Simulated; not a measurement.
Th LXXXVII, 4 electrons, occupied as [He] 2s2 (the NIST ground configuration).

Calculated with a radial shooting solver on a logarithmic mesh with Libxc functionals: Dirac Kohn-Sham, PBE, spin-unpolarised, spherical densities, point nucleus.

Energy parts (Ry):
total: -22894.4616
kinetic: 30673.6664
electron-nucleus: -53911.3177
Hartree: 527.9578
exchange-correlation: -184.7680

Orbitals (lengths in bohr, moments of r in powers of bohr):
orbital,occ.,eigenvalue (Ry),<r^4>
1s1/2,2,-8957.103,2.150e-07
2s1/2,2,-2251.065,0.00002538
2p1/2,0,-2228.208,0.00001401
2p3/2,0,-1948.495,0.00002475
3s1/2,0,-955.1305,0.0006257

The highest occupied level is 2s1/2 at -30627 eV. Summed over all electrons, <r^2> = 0.008163 bohr^2, which gives a Langevin (diamagnetic) susceptibility term of -0.00646 x 10^-6 cm^3/mol. For comparison, the ionisation energy in NIST's Atomic Spectra Database is 30680 eV (theoretical). In exact Kohn-Sham theory the highest level is minus the ionisation energy, but local and semilocal functionals leave it too shallow, through self-interaction and a potential that decays too fast; potentials with the right tail come closer.

Run on one thread of a shared host, so times are rough (Intel(R) Xeon(R) Platinum 8488C): 0.03 s of CPU time, 0.03 s wall, 11 iterations on 2476 mesh points.
